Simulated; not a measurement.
No, configuration [Rn] 5f14 7s2 (the NIST ground configuration). Calculated with a radial shooting solver on a logarithmic mesh with Libxc functionals: scalar-relativistic Kohn-Sham, PBEsol, spin-polarised, spherical densities, point nucleus.

Unscreened Slater integrals over Kohn-Sham orbitals (cm^-1). They are taken over the spin-up orbitals.

\begin{tabular}{lr}
integral & value \\ \hline
F0(7s,7s) & 53050 \\
F0(7s,5f) & 68247 \\
G3(7s,5f) & 3088.6 \\
F0(7s,6p) & 66307 \\
G1(7s,6p) & 6505.0 \\
F0(7s,6s) & 67733 \\
G0(7s,6s) & 2058.2 \\
F0(5f,5f) & 190690 \\
F2(5f,5f) & 93104 \\
F4(5f,5f) & 60482 \\
F6(5f,5f) & 44329 \\
F0(5f,6p) & 144940 \\
F2(5f,6p) & 61131 \\
G2(5f,6p) & 38760 \\
G4(5f,6p) & 28471 \\
F0(5f,6s) & 173260 \\
G3(5f,6s) & 52337 \\
F0(6p,6p) & 126450 \\
F2(6p,6p) & 68578 \\
F0(6p,6s) & 140850 \\
G1(6p,6s) & 83444 \\
F0(6s,6s) & 164020 \\
\end{tabular}

The run behind this took 0.56 s (wall time) on one thread (processor not recorded).
